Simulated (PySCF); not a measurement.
Structure and specific rotation at 589.3 nm (origin-invariant length gauge)

Theory: TDDFT PBE0/def2-SVPD circular dichroism and optical rotation, one conformer, gas phase in PySCF. Geometry: GFN2-xTB.

Each molecule in one low-energy conformer. The parent is [CH3][Ge@@H]1[CH2]C(=O)[C@H](F)[CH2]1.

The calculation is non-relativistic, which matters for the atoms heavier than Zn.

Question: How does the specific rotation at 589.3 nm (origin-invariant length gauge) change along this series?
- [CH3][Ge@@H]1[CH2]C(=O)[C@H](F)[CH2]1 (base)
- [CH3][Ge@H]1[CH2]C(=O)[C@H](F)[CH2]1 (diastereomer)

Answer: 
```tsv
molecule	[α]589 (deg dm⁻¹ (g/mL)⁻¹)	S1 (eV)	R(S1), velocity form (10⁻⁴⁰ esu² cm²)
[CH3][Ge@@H]1[CH2]C(=O)[C@H](F)[CH2]1	-282.1	4.23	-24.3
[CH3][Ge@H]1[CH2]C(=O)[C@H](F)[CH2]1	+244.9	4.33	+27.1
```
The specific rotation at 589.3 nm (origin-invariant length gauge) is lowest for [CH3][Ge@@H]1[CH2]C(=O)[C@H](F)[CH2]1 and highest for [CH3][Ge@H]1[CH2]C(=O)[C@H](F)[CH2]1.

Two timed runs behind this (inputs of 17 atoms) took 2.4 min of wall time each, on one thread of Arm Neoverse V1. The hosts were shared with other jobs.
